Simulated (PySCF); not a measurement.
PySCF job for C₂H₁₁ClO₂Si₃, SMILES C[Si](C)(O[SiH3])O[SiH2]Cl, B3LYP/def2-SVP. Coordinates come from a PBE0-D3(BJ)/def2-SVP optimisation. The structure was generated by enumeration, and PubChem lists no compound with its InChIKey, so it may never have been made. The values are those of a single conformer.

```python
import numpy as np
from pyscf import gto, scf, dft, lo
from pyscf.data import radii
from pyscf.prop.polarizability import rks as pol

mol = gto.M(
    atom='''
    Si   -1.60785204   -1.34928361    1.44382252
    O    -1.39100758    0.09710986    0.66353270
    Si   -0.78886000    0.90654175   -0.65196890
    C    -1.60260161    2.56938507   -0.74914775
    C    -0.96849438   -0.13258923   -2.18406949
    O     0.84739220    1.16567634   -0.38204512
    Si    2.08108632    0.40583810    0.38393034
    Cl    1.89124207   -1.64895055    0.11834388
    H    -1.54670043   -2.48844784    0.47929202
    H    -2.95092956   -1.33280978    2.09321582
    H    -0.56138454   -1.52498562    2.49194580
    H    -2.68215761    2.46679908   -0.93765835
    H    -1.16548064    3.17334073   -1.55876640
    H    -1.47011738    3.11421195    0.19770323
    H    -0.42272888   -1.08123039   -2.06422647
    H    -2.02492225   -0.36412849   -2.39005851
    H    -0.55403378    0.38916739   -3.06046962
    H     2.05321735    0.65284164    1.84858933
    H     3.36838114    0.82098886   -0.22498588
    ''',
    basis='def2-SVP',
    charge=0,
    spin=0,
    max_memory=1600,
    verbose=4,
)
mf = dft.RKS(mol, xc='b3lyp').density_fit(auxbasis='def2-universal-jkfit')
mf.grids.level = 3
mf.conv_tol = 1e-10
mf.max_cycle = 100
mf.kernel()
mf.analyze()

dm = mf.make_rdm1()
dma, dmb = (dm[0], dm[1]) if dm.ndim == 3 else (dm / 2, dm / 2)
S, Zs, sl = mol.intor('int1e_ovlp'), mol.atom_charges(), mol.aoslice_by_atom()[:, 2:]
def atom_sum(d, blocks=sl):
    return np.array([d[p0:p1].sum() for p0, p1 in blocks])
pop = {'Mulliken': (atom_sum(np.diag(dma @ S)), atom_sum(np.diag(dmb @ S)))}
for name, c in (('lowdin', lo.orth_ao(mol, 'lowdin', pre_orth_ao=None)), ('meta_lowdin', lo.orth_ao(mol, 'meta_lowdin'))):
    c = S @ c
    pop[name] = (atom_sum(np.diag(c.T @ dma @ c)), atom_sum(np.diag(c.T @ dmb @ c)))
orbo = mf.mo_coeff[:, mf.mo_occ > 0]
c = S @ lo.vec_lowdin(lo.iao.iao(mol, orbo), S)
ref = lo.iao.reference_mol(mol).aoslice_by_atom()[:, 2:]
pop['IAO'] = (atom_sum(np.diag(c.T @ dma @ c), ref), atom_sum(np.diag(c.T @ dmb @ c), ref))
for name, (a, b) in pop.items():
    print(name, 'charges', (Zs - a - b).round(4), 'spin', (a - b).round(4))
PS, RS = (dma + dmb) @ S, (dma - dmb) @ S
mayer = np.array([[(PS[a:b, c:d] * PS[c:d, a:b].T + RS[a:b, c:d] * RS[c:d, a:b].T).sum() for c, d in sl] for a, b in sl])
c = S @ lo.orth_ao(mol, 'lowdin', pre_orth_ao=None)
wa, wb = c.T @ dma @ c, c.T @ dmb @ c
wiberg = np.array([[2 * (wa[a:b, e:f]**2 + wb[a:b, e:f]**2).sum() for e, f in sl] for a, b in sl])
for i in range(mol.natm):
    for j in range(i):
        if max(mayer[i, j], wiberg[i, j]) > 0.1:
            print(f'bond order {mol.atom_symbol(j)}{j + 1}-{mol.atom_symbol(i)}{i + 1}: Mayer {mayer[i, j]:.3f}, Wiberg (Lowdin) {wiberg[i, j]:.3f}')
# multipoles about the centre of nuclear charge
Zn = np.array([gto.charge(mol.atom_pure_symbol(i)) for i in range(mol.natm)])
O = Zn @ mol.atom_coords() / Zn.sum()
R = mol.atom_coords() - O
with mol.with_common_orig(O):
    r, rr = mol.intor('int1e_r'), mol.intor('int1e_rr').reshape(3, 3, mol.nao, mol.nao)
dip = (Zs @ R - np.einsum('xij,ij->x', r, dma + dmb)) * 2.541746473
q2 = np.einsum('a,ax,ay->xy', Zs, R, R) - np.einsum('xyij,ij->xy', rr, dma + dmb)
quad = (1.5 * q2 - 0.5 * np.trace(q2) * np.eye(3)) * 1.3450342
print('dipole / D', dip.round(4), 'traceless quadrupole (Buckingham) / D A', quad.round(4))
# charges fitted to the electrostatic potential on shells of 1.4 to 2.0 van der Waals radii
rv = radii.VDW[Zn]
leb = dft.LebedevGrid.MakeAngularGrid(50)[:, :3]
pts = np.vstack([p for s in (1.4, 1.6, 1.8, 2.0) for i in range(mol.natm) for p in [mol.atom_coord(i) + s * rv[i] * leb]
                 for p in [p[(np.linalg.norm(p[:, None] - mol.atom_coords(), axis=2) >= s * rv - 1e-6).all(1)]]])
A = 1 / np.linalg.norm(pts[:, None] - mol.atom_coords(), axis=2)
V = A @ Zs - np.hstack([np.einsum('gij,ij->g', mol.intor('int1e_grids', grids=p), dma + dmb) for p in np.array_split(pts, 40)])
n = mol.natm
esp = np.linalg.solve(np.block([[A.T @ A, np.ones((n, 1))], [np.ones((1, n)), np.zeros((1, 1))]]), np.r_[A.T @ V, mol.charge])[:n]
print('ESP charges', esp.round(4))
p = pol.Polarizability(mf)
p.max_cycle_cphf = 60
try:
    alpha = p.polarizability()
except RuntimeError as err:
    print('polarisability failed:', err)
```

It prints:

```
PySCF version 2.14.0

[INPUT] verbose = 4
[INPUT] num. atoms = 19
[INPUT] num. electrons = 98
[INPUT] charge = 0
[INPUT] spin (= nelec alpha-beta = 2S) = 0
[INPUT] symmetry False subgroup None
[INPUT] Mole.unit = angstrom
[INPUT] Symbol           X                Y                Z      unit          X                Y                Z       unit  Magmom
[INPUT]  1 Si    -1.607852040000  -1.349283610000   1.443822520000 AA   -3.038400004423  -2.549776487264   2.728429135279 Bohr   0.0
[INPUT]  2 O     -1.391007580000   0.097109860000   0.663532700000 AA   -2.628623363394   0.183511039395   1.253895077693 Bohr   0.0
[INPUT]  3 Si    -0.788860000000   0.906541750000  -0.651968900000 AA   -1.490729350624   1.713115627984  -1.232042662734 Bohr   0.0
[INPUT]  4 C     -1.602601610000   2.569385070000  -0.749147750000 AA   -3.028478129687   4.855434090846  -1.415684074334 Bohr   0.0
[INPUT]  5 C     -0.968494380000  -0.132589230000  -2.184069490000 AA   -1.830189131380  -0.250557331767  -4.127293173118 Bohr   0.0
[INPUT]  6 O      0.847392200000   1.165676340000  -0.382045120000 AA    1.601339178093   2.202809032485  -0.721960644027 Bohr   0.0
[INPUT]  7 Si     2.081086320000   0.405838100000   0.383930340000 AA    3.932683186379   0.766922859914   0.725523193511 Bohr   0.0
[INPUT]  8 Cl     1.891242070000  -1.648950550000   0.118343880000 AA    3.573929547556  -3.116064932451   0.223637521718 Bohr   0.0
[INPUT]  9 H     -1.546700430000  -2.488447840000   0.479292020000 AA   -2.922840209447  -4.702484892865   0.905730651490 Bohr   0.0
[INPUT] 10 H     -2.950929560000  -1.332809780000   2.093215820000 AA   -5.576448681283  -2.518645460342   3.955604619407 Bohr   0.0
[INPUT] 11 H     -0.561384540000  -1.524985620000   2.491945800000 AA   -1.060863031165  -2.881805165700   4.709095079260 Bohr   0.0
[INPUT] 12 H     -2.682157610000   2.466799080000  -0.937658350000 AA   -5.068543305818   4.661574665529  -1.771917479912 Bohr   0.0
[...]
MO #145 energy= 1.72231378235892   occ= 0
MO #146 energy= 1.736468757865     occ= 0
MO #147 energy= 1.75483971563621   occ= 0
MO #148 energy= 1.75676852480357   occ= 0
MO #149 energy= 1.78055998234193   occ= 0
MO #150 energy= 1.78667780592679   occ= 0
MO #151 energy= 1.85074436385849   occ= 0
MO #152 energy= 1.91444987614713   occ= 0
MO #153 energy= 1.92522516674843   occ= 0
MO #154 energy= 1.93757721533876   occ= 0
MO #155 energy= 1.97980252059373   occ= 0
MO #156 energy= 1.98638605304439   occ= 0
MO #157 energy= 1.99067210603078   occ= 0
MO #158 energy= 2.02757287719896   occ= 0
MO #159 energy= 2.16675632974737   occ= 0
MO #160 energy= 2.17557715742299   occ= 0
MO #161 energy= 2.18381178310757   occ= 0
MO #162 energy= 2.22084895994791   occ= 0
MO #163 energy= 2.26033100088082   occ= 0
MO #164 energy= 2.41824573926352   occ= 0
MO #165 energy= 2.44330641960282   occ= 0
MO #166 energy= 2.44667924866988   occ= 0
MO #167 energy= 2.45123765504913   occ= 0
MO #168 energy= 2.632239468739     occ= 0
MO #169 energy= 2.64357266085158   occ= 0
MO #170 energy= 2.66054881211666   occ= 0
MO #171 energy= 2.67112332486126   occ= 0
MO #172 energy= 2.67866557849922   occ= 0
MO #173 energy= 2.6963155196913    occ= 0
MO #174 energy= 2.73403214461111   occ= 0
MO #175 energy= 2.79384536093089   occ= 0
MO #176 energy= 2.89566363790656   occ= 0
MO #177 energy= 2.91216752528124   occ= 0
MO #178 energy= 2.92388033506438   occ= 0
MO #179 energy= 2.92953482837827   occ= 0
MO #180 energy= 2.9985899774932    occ= 0
MO #181 energy= 3.05691084896029   occ= 0
MO #182 energy= 3.12709587503057   occ= 0
MO #183 energy= 3.20437827789783   occ= 0
 ** Mulliken pop on meta-lowdin orthogonal AOs  **
 ** Mulliken pop  **
pop of  0 Si 1s           1.99999
pop of  0 Si 2s           1.99980
pop of  0 Si 3s           1.03267
pop of  0 Si 4s           0.00695
pop of  0 Si 2px          1.99988
pop of  0 Si 2py          1.99986
pop of  0 Si 2pz          1.99988
pop of  0 Si 3px          0.82972
pop of  0 Si 3py          0.55024
pop of  0 Si 3pz          0.75244
pop of  0 Si 4px          0.01154
pop of  0 Si 4py          0.01094
pop of  0 Si 4pz          0.01011
pop of  0 Si 3dxy         0.00584
pop of  0 Si 3dyz         0.00992
pop of  0 Si 3dz^2        0.00478
pop of  0 Si 3dxz         0.00957
pop of  0 Si 3dx2-y2      0.01025
pop of  1 O 1s            1.99993
pop of  1 O 2s            1.59518
pop of  1 O 3s            0.00157
pop of  1 O 2px           1.80625
pop of  1 O 2py           1.67948
pop of  1 O 2pz           1.71041
pop of  1 O 3px           0.00337
pop of  1 O 3py           0.00268
pop of  1 O 3pz           0.00290
pop of  1 O 3dxy          0.00036
pop of  1 O 3dyz          0.00103
pop of  1 O 3dz^2         0.00062
pop of  1 O 3dxz          0.00058
pop of  1 O 3dx2-y2       0.00079
pop of  2 Si 1s           1.99999
pop of  2 Si 2s           1.99979
pop of  2 Si 3s           0.87752
pop of  2 Si 4s           0.00712
pop of  2 Si 2px          1.99985
pop of  2 Si 2py          1.99987
pop of  2 Si 2pz          1.99986
pop of  2 Si 3px          0.49904
pop of  2 Si 3py          0.66096
pop of  2 Si 3pz          0.57732
pop of  2 Si 4px          0.00824
pop of  2 Si 4py          0.01115
pop of  2 Si 4pz          0.01124
pop of  2 Si 3dxy         0.01286
pop of  2 Si 3dyz         0.01237
pop of  2 Si 3dz^2        0.01367
pop of  2 Si 3dxz         0.01088
pop of  2 Si 3dx2-y2      0.01227
pop of  3 C 1s            1.99984
pop of  3 C 2s            1.06232
pop of  3 C 3s            0.00347
pop of  3 C 2px           1.13782
pop of  3 C 2py           1.21955
pop of  3 C 2pz           1.11891
pop of  3 C 3px           0.00318
pop of  3 C 3py           0.00251
pop of  3 C 3pz           0.00321
pop of  3 C 3dxy          0.00068
pop of  3 C 3dyz          0.00079
pop of  3 C 3dz^2         0.00105
pop of  3 C 3dxz          0.00057
pop of  3 C 3dx2-y2       0.00091
pop of  4 C 1s            1.99984
pop of  4 C 2s            1.06470
pop of  4 C 3s            0.00340
pop of  4 C 2px           1.11559
pop of  4 C 2py           1.16404
pop of  4 C 2pz           1.20325
pop of  4 C 3px           0.00334
pop of  4 C 3py           0.00311
pop of  4 C 3pz           0.00230
pop of  4 C 3dxy          0.00081
pop of  4 C 3dyz          0.00116
pop of  4 C 3dz^2         0.00073
pop of  4 C 3dxz          0.00040
pop of  4 C 3dx2-y2       0.00093
pop of  5 O 1s            1.99993
pop of  5 O 2s            1.61070
pop of  5 O 3s            0.00217
pop of  5 O 2px           1.59481
pop of  5 O 2py           1.78829
pop of  5 O 2pz           1.79147
pop of  5 O 3px           0.00148
pop of  5 O 3py           0.00340
pop of  5 O 3pz           0.00354
pop of  5 O 3dxy          0.00108
pop of  5 O 3dyz          0.00084
pop of  5 O 3dz^2         0.00064
pop of  5 O 3dxz          0.00068
pop of  5 O 3dx2-y2       0.00101
pop of  6 Si 1s           1.99999
pop of  6 Si 2s           1.99980
pop of  6 Si 3s           1.00820
pop of  6 Si 4s           0.00915
pop of  6 Si 2px          1.99987
pop of  6 Si 2py          1.99985
pop of  6 Si 2pz          1.99989
pop of  6 Si 3px          0.66740
pop of  6 Si 3py          0.52887
pop of  6 Si 3pz          0.78539
pop of  6 Si 4px          0.01029
pop of  6 Si 4py          0.01445
pop of  6 Si 4pz          0.01426
pop of  6 Si 3dxy         0.01128
pop of  6 Si 3dyz         0.00849
pop of  6 Si 3dz^2        0.01408
pop of  6 Si 3dxz         0.00863
pop of  6 Si 3dx2-y2      0.01473
pop of  7 Cl 1s           2.00000
pop of  7 Cl 2s           1.99982
pop of  7 Cl 3s           1.86624
pop of  7 Cl 4s           0.00190
pop of  7 Cl 2px          1.99993
pop of  7 Cl 2py          1.99991
pop of  7 Cl 2pz          1.99994
pop of  7 Cl 3px          1.91176
pop of  7 Cl 3py          1.57946
pop of  7 Cl 3pz          1.92686
pop of  7 Cl 4px          0.00063
pop of  7 Cl 4py          0.00134
pop of  7 Cl 4pz          0.00055
pop of  7 Cl 3dxy         0.00225
pop of  7 Cl 3dyz         0.00225
pop of  7 Cl 3dz^2        0.00196
pop of  7 Cl 3dxz         0.00008
pop of  7 Cl 3dx2-y2      0.00563
pop of  8 H 1s            1.11722
pop of  8 H 2s            0.00397
pop of  8 H 2px           0.00005
pop of  8 H 2py           0.00216
pop of  8 H 2pz           0.00192
pop of  9 H 1s            1.11540
pop of  9 H 2s            0.00411
pop of  9 H 2px           0.00324
pop of  9 H 2py           0.00012
pop of  9 H 2pz           0.00072
pop of  10 H 1s           1.11250
pop of  10 H 2s           0.00418
pop of  10 H 2px          0.00217
pop of  10 H 2py          0.00013
pop of  10 H 2pz          0.00189
pop of  11 H 1s           0.88042
pop of  11 H 2s           0.00643
pop of  11 H 2px          0.00098
pop of  11 H 2py          0.00011
pop of  11 H 2pz          0.00005
pop of  12 H 1s           0.87946
pop of  12 H 2s           0.00651
pop of  12 H 2px          0.00019
pop of  12 H 2py          0.00045
pop of  12 H 2pz          0.00051
pop of  13 H 1s           0.87576
pop of  13 H 2s           0.00737
pop of  13 H 2px          0.00005
pop of  13 H 2py          0.00036
pop of  13 H 2pz          0.00069
pop of  14 H 1s           0.87439
pop of  14 H 2s           0.00793
pop of  14 H 2px          0.00028
pop of  14 H 2py          0.00080
pop of  14 H 2pz          0.00010
pop of  15 H 1s           0.88205
pop of  15 H 2s           0.00628
pop of  15 H 2px          0.00087
pop of  15 H 2py          0.00012
pop of  15 H 2pz          0.00016
pop of  16 H 1s           0.87959
pop of  16 H 2s           0.00641
pop of  16 H 2px          0.00017
pop of  16 H 2py          0.00023
pop of  16 H 2pz          0.00074
pop of  17 H 1s           1.11053
pop of  17 H 2s           0.00521
pop of  17 H 2px          0.00015
pop of  17 H 2py          0.00029
pop of  17 H 2pz          0.00427
pop of  18 H 1s           1.10341
pop of  18 H 2s           0.00515
pop of  18 H 2px          0.00315
pop of  18 H 2py          0.00047
pop of  18 H 2pz          0.00097
 [note: PySCF takes these on meta-Lowdin orbitals]
 ** Mulliken atomic charges  **
charge of    0Si =      0.75562
charge of    1O =     -0.80514
charge of    2Si =      1.28601
charge of    3C =     -0.55481
charge of    4C =     -0.56362
charge of    5O =     -0.80006
charge of    6Si =      0.90538
charge of    7Cl =     -0.30051
charge of    8H =     -0.12533
charge of    9H =     -0.12358
charge of   10H =     -0.12087
charge of   11H =      0.11201
charge of   12H =      0.11288
charge of   13H =      0.11578
charge of   14H =      0.11649
charge of   15H =      0.11051
charge of   16H =      0.11285
charge of   17H =     -0.12046
charge of   18H =     -0.11315
Dipole moment(X, Y, Z, Debye): -0.42602,  0.98692, -0.65175
Mulliken charges [ 0.6096 -0.5737  0.81   -0.2155 -0.2499 -0.5555  0.7224 -0.2732 -0.1147
 -0.1183 -0.1134  0.043   0.0445  0.0495  0.0464  0.0433  0.0453 -0.1024
 -0.0975] spin [0. 0. 0. 0. 0. 0. 0. 0. 0. 0. 0. 0. 0. 0. 0. 0. 0. 0. 0.]
lowdin charges [ 0.4955 -0.3465  0.644  -0.246  -0.2551 -0.3402  0.4458 -0.0808 -0.1131
 -0.1138 -0.1114  0.0385  0.039   0.0416  0.0369  0.0372  0.0389 -0.1062
 -0.1041] spin [0. 0. 0. 0. 0. 0. 0. 0. 0. 0. 0. 0. 0. 0. 0. 0. 0. 0. 0.]
meta_lowdin charges [ 0.7556 -0.8051  1.286  -0.5548 -0.5636 -0.8001  0.9054 -0.3005 -0.1253
 -0.1236 -0.1209  0.112   0.1129  0.1158  0.1165  0.1105  0.1129 -0.1205
 -0.1132] spin [0. 0. 0. 0. 0. 0. 0. 0. 0. 0. 0. 0. 0. 0. 0. 0. 0. 0. 0.]
IAO charges [ 0.8685 -0.8562  1.4469 -0.7172 -0.7257 -0.8555  1.0232 -0.3286 -0.1541
 -0.1504 -0.1486  0.1466  0.1475  0.1516  0.1524  0.1451  0.1479 -0.1513
 -0.1421] spin [0. 0. 0. 0. 0. 0. 0. 0. 0. 0. 0. 0. 0. 0. 0. 0. 0. 0. 0.]
bond order Si1-O2: Mayer 1.025, Wiberg (Lowdin) 1.239
bond order O2-Si3: Mayer 1.029, Wiberg (Lowdin) 1.218
bond order Si3-C4: Mayer 0.999, Wiberg (Lowdin) 1.012
bond order Si3-C5: Mayer 1.009, Wiberg (Lowdin) 1.005
bond order Si3-O6: Mayer 0.972, Wiberg (Lowdin) 1.146
bond order O6-Si7: Mayer 1.114, Wiberg (Lowdin) 1.312
bond order Si7-Cl8: Mayer 1.011, Wiberg (Lowdin) 1.270
bond order Si1-H9: Mayer 0.932, Wiberg (Lowdin) 0.965
bond order Si1-H10: Mayer 0.924, Wiberg (Lowdin) 0.965
bond order Si1-H11: Mayer 0.927, Wiberg (Lowdin) 0.966
bond order C4-H12: Mayer 0.955, Wiberg (Lowdin) 0.963
bond order C4-H13: Mayer 0.955, Wiberg (Lowdin) 0.963
bond order C4-H14: Mayer 0.957, Wiberg (Lowdin) 0.961
bond order C5-H15: Mayer 0.948, Wiberg (Lowdin) 0.959
bond order C5-H16: Mayer 0.955, Wiberg (Lowdin) 0.964
bond order C5-H17: Mayer 0.955, Wiberg (Lowdin) 0.963
bond order Si7-H18: Mayer 0.916, Wiberg (Lowdin) 0.951
bond order Si7-H19: Mayer 0.916, Wiberg (Lowdin) 0.955
dipole / D [-0.426   0.9869 -0.6517] traceless quadrupole (Buckingham) / D A [[ 0.6852  1.8963  3.8509]
 [ 1.8963 -1.4447 -0.9954]
 [ 3.8509 -0.9954  0.7595]]
ESP charges [ 0.4587 -0.4867  1.03   -0.7024 -0.6648 -0.4485  0.4083 -0.1763 -0.0912
 -0.0956 -0.096   0.1638  0.1618  0.172   0.1536  0.1559  0.1535 -0.0491
 -0.0472]
Isotropic polarizability 98.256354336
Polarizability anisotropy 6.42334285859
 [note: in bohr^3; PySCF forms this anisotropy from the diagonal elements only, so it depends on orientation. The off-diagonal elements (xy 0.12, xz 1.14, yz -3.17) make the rotationally invariant anisotropy larger]
```

The run converged.

Cost: very roughly 100 core-seconds.
